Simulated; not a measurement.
H2AlO, SMILES `[O+][AlH2]` (charge 1, multiplicity 3).

Cartesian coordinates (Å):
```xyz
4

O      1.5178     0.3296     0.0337
Al    -0.2025    -0.2422    -0.0048
H     -0.2447     1.4372    -0.0033
H     -1.0706    -1.5247    -0.0256
```
Charge +1, spin multiplicity 3.

Q: Give the CASSCF energy and the corrected energy for SC-NEVPT2@CASSCF(2e,2o)/cc-pVTZ // B3LYP-D3(BJ)/def2-TZVP.

A: 
| Item | Value |
|---|---|
| CASSCF energy | -317.5825 Ha |
| corrected energy | -317.8170 Ha |
